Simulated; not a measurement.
`C=[CH][SnH2][CH3]` + `[OH][InH2]` → `C[O][InH2]` + `C=[CH][SnH3]`  (substitution at a C–Sn bond)

Program: an electronic-structure code. Geometries: PBE0-D4/def2-TZVP. ΔE: electronic, gas phase. CCSD(T)/CBS adds triple-zeta CCSD(T) − MP2 to the extrapolated MP2 energy (def2 sets, frozen cores). Functionals use def2-TZVPP. def2 core potentials past Kr. For In, Sn outer-core shells are correlated without core-valence functions, which leaves a few kJ/mol of doubt a bond. One conformer a species, not always the lowest.

CCSD(T)/CBS gives +94.2 kJ/mol.

(1) Another level gave +75.4 kJ/mol. Which?
A. BLYP/def2-TZVPP
B. MP2/def2-TZVPP
C. revPBE/def2-TZVPP
D. HF/def2-TZVPP

Largest T1 diagnostic among the species: 0.017.

Results:

(1) A. BLYP 75.4, revPBE 80.5, MP2/def2-TZVPP 97.4, HF/def2-TZVPP 70.5 kJ/mol.

At CCSD(T), def2-SVP lies −33.0 kJ/mol from the extrapolated value and def2-TZVPP −7.0 kJ/mol. Leaving LDA and LC-ωPBE aside and taking each functional with its dispersion term where it has one, the values, not all of them listed here, spread over 13.4 kJ/mol, from B97M-V to PBE-QIDH. LDA lies −4.9 kJ/mol from PBE without D4. In def2-TZVPP, CCSD(T) changes the Hartree–Fock value by +16.7 kJ/mol (the triples alone add +1.5 kJ/mol) and MP2 changes it by +26.9 kJ/mol.

CCSD(T)/CBS has its own doubt, a few kJ/mol and more with outer-core shells, so smaller differences from it don't rank the levels.

Wall times of runs on species here (5 to 12 atoms): LC-wPBE/def2-TZVPP single point (3 runs), 1 to 2 s each; PBE0-D4/def2-TZVP vibrational analysis (4 runs), 24 s to 1.9 min each. They ran on 2 to 4 threads of various AMD EPYC, Arm Neoverse and Intel Xeon processors (where recorded). Some hosts were shared with other jobs. The program was a development build.
